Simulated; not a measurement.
Species: Te2+. Configuration: [Kr] 4d10 5s2 5p1.5 6p0.5 (fractional occupations, a model configuration). All-electron calculation, Dirac Kohn-Sham, PBEsol, spin-unpolarised, spherical densities, finite nucleus; open shells are shared between the two j in proportion to 2j + 1; Fermi nuclear charge, rms radius 4.7423 fm. Program: a radial shooting solver on a logarithmic mesh with Libxc functionals.

X-ray form factor f0, the Fourier transform of the density (f0(0) = 50):

sin(theta)/lambda (1/angstrom)  f0 (electrons)
0.05                                    49.112
0.1                                     47.057
0.15                                    44.523
0.2                                     41.739
0.25                                    38.916
0.3                                     36.223
0.4                                     31.432
0.5                                     27.444
0.6                                     24.233
0.8                                     19.805
1                                       16.991
1.25                                    14.225
1.5                                     11.728
2                                        7.941

The run behind this took 0.2 s of wall time on one thread (processor not recorded).
